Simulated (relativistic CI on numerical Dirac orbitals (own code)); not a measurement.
Calculated at this level of theory: Dirac-Coulomb-Breit CI, separate exchange-only KLI orbitals for each configuration, QED by a radiative potential, unscaled Slater integrals (own radial code, finite nucleus).

The strongest absorption lines from the ground level of an ion, among the configurations computed and to levels below about 43200 eV (vacuum wavelength in nm, gf): 0.03556 (0.21), 0.04382 (0.13), 0.04447 (0.85), 0.04782 (0.29), 0.04911 (0.027), 0.14479 (0.53).

Problem. Which ion is it?
A. Db⁹⁹⁺
B. Db⁹⁷⁺
C. Ac⁸³⁺
D. Db¹⁰¹⁺

Solution. A. Db⁹⁹⁺ has 6 electrons and the ground level 2s2 2p2 3P_0; the strongest line goes to 2s2 2p 3d 3D°_1. The pattern of lines fixes the number of electrons, and along that sequence the line energies rise steadily with the charge (about as its square where n changes within one kind of shell, about linearly where n is kept but much faster in heavy ions where fine structure, which grows about as Z⁴, sets the gap, and irregularly where shells cross), which fixes Z. Configurations outside the model, such as inner-shell arrays, can give stronger lines. At this charge energies of transitions that change n are usually good to better than 1 %, and those within a shell (Δn = 0) to a few per cent.

LS names give the leading component of a level, which can be under half, so a name can repeat, a term be missing and a line seem to break the LS rules.

The run behind this took 2.9 s on one thread (processor not recorded).
